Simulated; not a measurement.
Reaction (hydrogenolysis of the Si–I bond): `I[SiH2]C1=NC1` + H₂ → `[SiH3]C1=NC1` + HI

Calculated with an electronic-structure code (gas phase, PBE0-D4/def2-TZVP geometries, no zero-point term in ΔE). CCSD(T)/CBS is the MP2 limit (def2-TZVPP, def2-QZVPP) plus CCSD(T) − MP2 in def2-TZVPP, frozen cores. This one scheme is used for every species. DFT in def2-TZVPP. B3LYP here is the variant with VWN-RPA as its local correlation; programs differ in this. Elements past krypton have def2 core potentials. For I outer-core shells are correlated without core-valence functions, which leaves a few kJ/mol of doubt a bond. One conformer a species, not always the lowest.

Q: Is it downhill or uphill in electronic energy at CCSD(T)/CBS, and by how much? (Estimate.)

A: The calculation gave: Uphill: ΔE = +0.70 eV.

Q: What do these levels give: PBE-D4, r2SCAN-D4, PBE0-D4, B3LYP-D4, B2PLYP, PBE, r2SCAN, B3LYP, HF/def2-TZVPP, SCS-MP2/def2-TZVPP, MP2/def2-QZVPP, SCS-MP2/def2-QZVPP? (Estimate.)

A: The calculation gave: PBE-D4 0.69, r2SCAN-D4 0.69, PBE0-D4 0.68, B3LYP-D4 0.63, B2PLYP 0.59, PBE 0.62, r2SCAN 0.68, B3LYP 0.52, HF/def2-TZVPP 0.44, SCS-MP2/def2-TZVPP 0.65, MP2/def2-QZVPP 0.82, SCS-MP2/def2-QZVPP 0.71 eV.

Largest T1 diagnostic among the species: 0.012.

In def2-TZVPP, CCSD(T) changes the Hartree–Fock value by +0.15 eV (the triples alone add +0.05 eV) and MP2 changes it by +0.31 eV. The D4 term adds +0.11 eV with B3LYP and +0.06 eV with PBE0; it sums over pairs of atoms, weighted by their polarisabilities, and B3LYP, whose exchange is more repulsive, gets the larger term.

Wall-clock times of runs on species here (2 to 9 atoms): PBE-D4/def2-TZVPP single point (4 runs), 0.1 to 3 s each on 2 to 4 threads; B3LYP-D4/def2-TZVPP single point (4 runs), 0.1 to 5.5 s each on 2 to 4 threads; PBE0-D4/def2-TZVP vibrational analysis (3 runs), 0.15 to 68 s each on 2 threads; MP2/def2-QZVPP single point (2 runs), 14 to 24 s each on 2 to 4 threads. They ran on Arm Neoverse V1 or Intel Xeon 6975P-C (where recorded). Some hosts were shared, and the program was a development build.
